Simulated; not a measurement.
Reactions of ClFGaH3OSi, SMILES `[F][Ga]([Cl])[O][SiH3]`.

Gas-phase electronic energies from the program, PBE0-D4/def2-TZVP geometries. CBS: MP2 limit from def2 TZ/QZ plus the TZ coupled-cluster correction, frozen cores. This one scheme is used for every species, atoms too. For atomizations the MP2-based limit and the directly extrapolated one differ by several kJ/mol either way, and by 10 to 25 for some Ge, Se and Sn compounds, so smaller differences from it don't rank the levels. DFT in def2-TZVPP. Open shells (•) are unrestricted, without spin–orbit coupling. Spin–orbit coupling would lower the free atoms: a little for Cl, F, O, Si; clearly for Ga. For Ga, Sc outer-core shells are correlated without core-valence functions, so the limit isn't a true one: a few kJ/mol of doubt a bond, and 10 to 20 or more in all where bonds break to atoms. Scalar relativity is left out up to krypton. Each species was taken in one conformer, which may not be the lowest.

```
                                                                                           reaction  ωB97M-V (kcal/mol)  HF/CBS(def2) (kcal/mol)  CCSD(T)/CBS(def2) (kcal/mol)
                                          `[F][Ga]([Cl])[O][SiH3]` + H₂ → `[F][GaH][O][SiH3]` + HCl                17.9                     18.5                          18.6
                   `[F][Ga]([Cl])[O][SiH3]` + `C[SiH2]BO` → `C[SiH2]BO[SiH3]` + `[OH][Ga]([F])[Cl]`                 4.4                      5.3                           4.3
                                        `[F][Ga]([Cl])[O][SiH3]` → Cl• + F• + Ga• + 3 H• + O• + Si•               631.2                    467.4                         637.2
                  `[F][Ga]([Cl])[O][SiH3]` + `COC(C)(C)C` → `CC(C)(C)[O][Ga]([F])[Cl]` + `CO[SiH3]`                 2.9                      5.5                           3.0
`[F][Ga]([Cl])[O][SiH3]` + `[NH2][Sc]([OH])[OH]` → `[NH2][Sc]([OH])[O][SiH3]` + `[OH][Ga]([F])[Cl]`                -3.5                     -3.5                          -4.0
                                  `[F][Ga]([Cl])[O][SiH3]` + `BO` → `B[O][Ga]([Cl])[O][SiH3]` + H–F                 8.1                      9.9                           5.8
                                   `[F][Ga]([Cl])[O][SiH3]` + PH₃ → `[SiH3]P` + `[OH][Ga]([F])[Cl]`                18.6                     25.6                          18.6
                                  `[F][Ga]([Cl])[O][SiH3]` + NH₃ → `[NH2][Ga]([Cl])[O][SiH3]` + H–F                 8.2                     11.6                           5.6
                `[F][Ga]([Cl])[O][SiH3]` + `O=C/C=C\O` → `[F][Ga-]1([Cl])[O]C=CC=[O+]1` + `O[SiH3]`               -24.6                    -28.6                         -24.5
                                    `[F][Ga]([Cl])[O][SiH3]` + H₂O → `[OH][Ga]([F])[O][SiH3]` + HCl                13.5                     14.8                          13.3
```

Largest T1 diagnostic: 0.018, for `O=C/C=C\O`.

Wall-clock times of runs on species here (2 to 18 atoms): PBE0-D4/def2-TZVPP single point (24 runs), 0.05 to 10 s each on 2 to 4 threads, plus one NVIDIA H100 GPU for 5 of the runs; B97M-V/def2-TZVPP single point (23 runs), 0.15 to 17 s each on 2 to 4 threads, plus one NVIDIA H100 GPU for 5 of the runs; wB97M-V/def2-TZVPP single point (24 runs), 0.15 to 28 s each on 2 to 4 threads, plus one NVIDIA H100 GPU for 5 of the runs; CCSD(T)/def2-TZVPP single point (24 runs), 0.1 s to 7.1 min each on 2 to 4 threads, plus one NVIDIA H100 GPU for 7 of the runs; PBE0-D4/def2-TZVP relaxation (24 runs), 0.15 to 97 s each on 2 to 4 threads, plus one NVIDIA H100 GPU for 7 of the runs; PBE0-D4/def2-TZVP vibrational analysis (21 runs), 0.15 s to 4.3 min each on 2 to 4 threads, plus one NVIDIA H100 GPU for 5 of the runs. They ran on various AMD EPYC, Arm Neoverse and Intel Xeon processors (where recorded). Some hosts and some GPUs were shared, and the program was a development build.
